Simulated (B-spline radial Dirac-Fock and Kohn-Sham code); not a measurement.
# Bk⁴⁺: non-radiative channels of the L3 vacancy

System: Bk⁴⁺, configuration [Rn] 5f7, inside a Watson sphere of charge -4 and radius 2.2 Å (a model of the Madelung potential; inside it an electron's potential energy is raised by 26.2 eV).

Input file task.json (cfg lists n, l and occupation; rrms is the nuclear radius in fm):

```json
{"items": [{
  "Z": 97,
  "q": 4,
  "cfg": [[1, 0, 2], [2, 0, 2], [2, 1, 6], [3, 0, 2], [3, 1, 6], [3, 2, 10], [4, 0, 2], [4, 1, 6], [4, 2, 10], [4, 3, 14], [5, 0, 2], [5, 1, 6], [5, 2, 10], [5, 3, 7], [6, 0, 2], [6, 1, 6]],
  "A": 247,
  "rrms": 5.8153,
  "watson": [-4, 2.2],
  "do": ["binding", "quiet", "decay"],
  "holes": ["K", "L1", "L2", "L3", "M1", "M2", "M3", "M4", "M5", "N1", "N2", "N3", "N4", "N5", "N6", "N7"]
}]}
```

Command: `python xray_run.py task.json out`

These are calculated numbers from an atomic code on a B-spline grid; the model is one-electron (LDA, Dirac) transition rates at Dirac-Fock energies. Kinetic energies are configuration averages from the vacuum level; the two-hole energies are estimated from single-hole states.

```
transition  kinetic energy (eV)  width (meV)  share (%)
   L3-M1M3               7782.8          152        3.1
   L3-M2M3               8175.2          262        5.4
   L3-M2M5               9020.6         88.1        1.8
   L3-M3M3               9342.8          283        5.8
   L3-M3M4               9965.4          323        6.6
   L3-M3M5              10198.6          399        8.2
   L3-M4M5              10809.5          858       17.6
   L3-M5M5              11039.6          529       10.9
   L3-M3N2              12796.0         64.1        1.3
   L3-M3N3              13117.0          121        2.5
   L3-M3N4              13409.3         76.1        1.6
   L3-M3N5              13467.7         92.3        1.9
   L3-M5N3              13970.9         71.9        1.5
   L3-M4N5              14095.9          141        2.9
   L3-M5N4              14263.7          172        3.5
   L3-M5N5              14323.2          201        4.1
```

The listed channels hold 79 % of the non-radiative rate. Summed by principal shells, of 4.87 eV in all: LMM 62.2 %, LMN 27.6 %, LMO 5.6 %, LNN 2.8 %, LNO 1.2 %, LMP 0.4 %.
